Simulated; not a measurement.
Neutral copper, 29 electrons, occupied as [Ne] 3s2 3p5 3d10 4s1 4d1 (not the ground configuration).

All-electron calculation, Dirac Kohn-Sham, PW91, spin-unpolarised, spherical densities, finite nucleus; open shells fill j = l - 1/2 first; Fermi nuclear charge, rms radius 3.8823 fm. Program: a radial shooting solver on a logarithmic mesh with Libxc functionals.

Energy parts (eV):
part                       energy
total                  -44965.957
kinetic                 45745.921
electron-nucleus      -108061.021
Hartree                 19184.105
exchange-correlation    -1834.962

Orbitals (lengths in bohr, moments of r in powers of bohr):
orbital  occ.  eigenvalue (eV)   <1/r>
1s1/2       2        -8867.637   29.16
2s1/2       2        -1075.963   6.362
2p1/2       2        -944.8466   6.319
2p3/2       4        -924.2954   6.178
3s1/2       2        -127.2493   2.012
3p1/2       2         -86.3887   1.881
3p3/2       3         -83.7662   1.847
3d3/2       4         -16.7396   1.463
3d5/2       6         -16.4381   1.453
4s1/2       1         -10.6168  0.5286
4p1/2       0          -4.8005  0.3932
4p3/2       0          -4.6923  0.3872
4d3/2       1          -0.7165  0.1221
4d5/2       0          -0.7155  0.1220
5s1/2       0          -1.8021  0.1570

The highest occupied level is 4d3/2 at -0.717 eV. The configuration is held as typed, so some empty levels lie below it. Summed over all electrons, <r^2> = 136.2 bohr^2, which gives a Langevin (diamagnetic) susceptibility term of -108 x 10^-6 cm^3/mol. The density falls to 0.001 e/bohr^3 at r = 3.77 bohr. The electron density at the nucleus is 2.221e+04 e/bohr^3.

Cost: the calculation behind this took 0.15 s on one thread (processor not recorded).
